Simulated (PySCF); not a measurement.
(H2Al-mu-TeMe)2: computed shieldings and shifts

(H2Al-mu-TeMe)2, C2H10Al2Te2.

Cartesian coordinates in Å; atom numbers follow the order of the lines, from 1:
```xyz
16

Al   -1.523    1.581    0.034
H    -3.006    2.015   -0.336
H    -0.414    2.478    0.752
Te   -1.669   -0.698    1.484
C     0.396   -0.616    2.148
Al   -1.069   -1.657   -0.970
H     0.280   -2.492   -0.792
H    -2.422   -2.159   -1.634
Te   -0.356    0.635   -2.213
C     1.652    0.668   -1.390
H     0.760    0.414    2.047
H     0.416   -0.925    3.199
H     0.992   -1.305    1.537
H     1.683    1.386   -0.562
H     1.912   -0.341   -1.046
H     2.331    0.982   -2.192
```

GIAO calculations in PySCF 2.14.0 with density-fitted response routines on the PBE0-D3(BJ)/def2-SVP structure: isolated species, scalar relativity only through the core potential, equivalent atoms averaged; basis pcSseg-1 (pcSseg-2 on Al, def2-TZVP on Te).

Task: Give the isotropic shieldings (ppm) with B3LYP, PBE, PBE0.

Result: 
| atoms | environment | B3LYP | PBE | PBE0 |
| --- | --- | --- | --- | --- |
| Al1/Al6 | aluminium bonded to 2 Te, 2 H | 396.7 | 392.4 | 410.5 |
| C5/C10 | carbon bonded to Te, 3 H | 173.2 | 172.1 | 178.9 |
| H2/H3/H7/H8 | hydrogen on an aluminium bonded to 2 Te | 26.39 | 25.90 | 26.17 |
| H11/H12/H13/H14/H15/H16 | hydrogen on a carbon bonded to Te | 29.58 | 29.31 | 29.42 |
| HOMO–LUMO gap (eV) | – | 5.55 | 4.12 | 5.93 |

Task: And the chemical shifts, against references computed in the same way?

Result: 
```
                  atoms  nucleus, reference  B3LYP    PBE   PBE0
                Al1/Al6  ²⁷Al, [Al(H2O)6]3+  174.4  168.5  165.7
                 C5/C10            ¹³C, TMS    6.0    7.9    5.6
            H2/H3/H7/H8             ¹H, TMS   4.99   5.30   5.10
H11/H12/H13/H14/H15/H16             ¹H, TMS   1.81   1.89   1.85
```

Task: Which part of the shielding of Al1/Al6 depends on the functional?

Result: Diamagnetic: B3LYP 794, PBE 795, PBE0 794 ppm; paramagnetic: B3LYP -397, PBE -403, PBE0 -384 ppm. The diamagnetic part, set mainly by inner electrons, hardly moves; the paramagnetic part goes with low-lying magnetically allowed excitations and carries the spread.

Te is described by an effective core potential, so it has no shielding of its own here; spin–orbit effects on the atoms bonded to it, which can be large, are absent, and the values of these neighbours are rough.

Time and hardware: 3 timed runs behind this (inputs of 16 atoms) took 92 s to 2 min of wall time each, on one thread of Arm Neoverse N1. The hosts were shared, so the times are rough.
